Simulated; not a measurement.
C₂H₆FInS, SMILES `C[CH2][In]([F])[SH]`. The species carries charge 0 and has multiplicity 1. Correlated methods include outer-core shells of In, which these sets cover unevenly. In: def2 effective core potential.

Z-matrix (Å, degrees):
```
C
C 1 1.520
H 1 1.093 2 112.1
H 1 1.094 2 110.8 3 -119.6
H 1 1.093 2 112.1 3 120.8
In 2 2.146 1 114.7 3 -60.4
H 2 1.093 1 111.8 3 59.9
H 2 1.093 1 111.8 3 179.4
S 6 2.375 2 134.0 1 -0.1
F 6 1.959 2 117.7 1 179.8
H 9 1.344 6 93.1 2 -0.0
```

(1) Give the diagnostics of a CCSD(T)/def2-TZVPP run (frozen core, the Gaussian-basis code of the program). (An estimate is asked.)

Answers

(1) The calculation gave: T1 = 0.0138, largest single amplitude 0.026, largest double 0.034, (T) share of the correlation energy 3.6 %, 9 CCSD cycles. The RHF solution is stable towards an unrestricted one. T1 lies under the customary mark of 0.02 for closed shells.
